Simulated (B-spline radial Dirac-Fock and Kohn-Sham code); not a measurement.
## Bk⁶⁺: non-radiative channels of the N4 vacancy

System: the Bk⁶⁺ ion, configuration 1s2 2s2 2p6 3s2 3p6 3d10 4s2 4p6 4d10 4f14 5s2 5p6 5d10 5f5 6s2 6p6.

The computed values come from an atomic code on a B-spline grid: one-electron (LDA, Dirac) transition rates at Dirac-Fock energies. Kinetic energies are configuration averages from the vacuum level; the two-hole energies are estimated from single-hole states.

| transition | kinetic energy (eV) | width (meV) | share (%) |
| --- | --- | --- | --- |
| N4-N7O2 | 8.09 | 116 | 2.2 |
| N4-N6O3 | 74.14 | 879 | 16.8 |
| N4-N7O3 | 89.16 | 57.2 | 1.1 |
| N4-N6O4 | 193.6 | 882 | 16.9 |
| N4-N6O5 | 205.9 | 926 | 17.7 |
| N4-N7O4 | 208.2 | 932 | 17.8 |
| N4-N7O5 | 221.0 | 39.0 | 0.7 |
| N4-N6P1 | 286.7 | 186 | 3.6 |
| N4-O1O4 | 304.9 | 82.1 | 1.6 |
| N4-N6P2 | 315.6 | 151 | 2.9 |
| N4-N6P3 | 333.6 | 163 | 3.1 |
| N4-N6O6 | 334.1 | 35.7 | 0.7 |
| N4-N6O7 | 335.8 | 33.2 | 0.6 |
| N4-O2O4 | 384.9 | 60.0 | 1.1 |
| N4-O3O4 | 461.9 | 124 | 2.4 |
| N4-O4O4 | 580.1 | 82.4 | 1.6 |
| N4-O4O5 | 592.0 | 161 | 3.1 |
| N4-O4P3 | 716.9 | 24.3 | 0.5 |
| N4-O4O6 | 719.4 | 35.6 | 0.7 |
| N4-O4O7 | 720.5 | 49.9 | 1.0 |

Coster-Kronig rates are the weakest part of this model and often come out 1.5 to 2.5 times too large. The listed channels hold 96 % of the non-radiative rate. Summed by principal shells, of 5.22 eV in all: NNO 74.9 %, NOO 13.6 %, NNP 10.2 %, NOP 1.3 %.
